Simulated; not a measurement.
Md+, configuration [Rn] 5f13 7s1.

All-electron calculation, scalar-relativistic Kohn-Sham, LB94 model potential, spin-polarised, spherical densities, finite nucleus; open shells are filled with parallel spins first (spin-orbit coupling, left out, can overturn this in heavy ions); Fermi nuclear charge, rms radius 5.89 fm (estimated from 0.836 A^(1/3) + 0.57 fm). Program: a radial shooting solver on a logarithmic mesh with Libxc functionals.

Energy parts (Ry):
| part | energy |
|---|---|
| kinetic | 87722.0288 |
| electron-nucleus | -183994.7089 |
| Hartree | 26175.9193 |
(The LB94 potential has no energy functional, so no total or exchange-correlation energy is given.)

Orbitals (lengths in bohr, moments of r in powers of bohr; <r^-3> diverges for s and p1/2):
| orbital | occ. | eigenvalue (Ry) | <1/r> | <r^-3> | <r> |
|---|---|---|---|---|---|
| 1s up | 1 | -10779.21 | 146.9 | - | 0.01179 |
| 1s down | 1 | -10779.21 | 146.9 | - | 0.01179 |
| 2s up | 1 | -2093.957 | 34.71 | - | 0.04942 |
| 2s down | 1 | -2093.957 | 34.71 | - | 0.04942 |
| 2p up | 3 | -1675.572 | 27.32 | 71870 | 0.04743 |
| 2p down | 3 | -1675.572 | 27.32 | 71870 | 0.04743 |
| 3s up | 1 | -545.0414 | 12.65 | - | 0.1279 |
| 3s down | 1 | -545.0378 | 12.65 | - | 0.1279 |
| 3p up | 3 | -431.3843 | 10.61 | 18080 | 0.1344 |
| 3p down | 3 | -431.3797 | 10.62 | 18090 | 0.1344 |
| 3d up | 5 | -346.5617 | 9.729 | 1827 | 0.1229 |
| 3d down | 5 | -346.5586 | 9.729 | 1827 | 0.1229 |
| 4s up | 1 | -146.7858 | 5.535 | - | 0.2748 |
| 4s down | 1 | -146.7766 | 5.535 | - | 0.2748 |
| 4p up | 3 | -109.9368 | 4.734 | 4963 | 0.3002 |
| 4p down | 3 | -109.9308 | 4.734 | 4962 | 0.3002 |
| 4d up | 5 | -77.65869 | 4.273 | 466.2 | 0.3099 |
| 4d down | 5 | -77.65341 | 4.273 | 466.1 | 0.3099 |
| 4f up | 7 | -45.19990 | 3.941 | 108.3 | 0.2988 |
| 4f down | 7 | -45.19248 | 3.940 | 108.3 | 0.2988 |
| 5s up | 1 | -34.47604 | 2.590 | - | 0.5540 |
| 5s down | 1 | -34.47059 | 2.591 | - | 0.5539 |
| 5p up | 3 | -22.51349 | 2.182 | 1307 | 0.6312 |
| 5p down | 3 | -22.50110 | 2.183 | 1309 | 0.6310 |
| 5d up | 5 | -11.42676 | 1.830 | 102.5 | 0.7292 |
| 5d down | 5 | -11.40694 | 1.831 | 102.6 | 0.7287 |
| 6s up | 1 | -5.60403 | 1.093 | - | 1.221 |
| 6s down | 1 | -5.57260 | 1.091 | - | 1.223 |
| 6p up | 3 | -2.86548 | 0.8268 | 193.1 | 1.564 |
| 6p down | 3 | -2.85536 | 0.8192 | 189.0 | 1.579 |
| 5f up | 7 | -1.42219 | 1.257 | 12.45 | 1.068 |
| 5f down | 6 | -1.39898 | 1.252 | 12.39 | 1.077 |
| 7s down | 0 | -1.12886 | 0.3913 | - | 3.193 |
| 7s up | 1 | -1.06067 | 0.3892 | - | 3.223 |

The highest occupied level is 7s up at -14.431 eV. The configuration is held as typed, so some empty levels lie below it. The density falls to 0.001 e/bohr^3 at r = 4.20 bohr.

The run behind this took 2.1 s on one thread (processor not recorded).
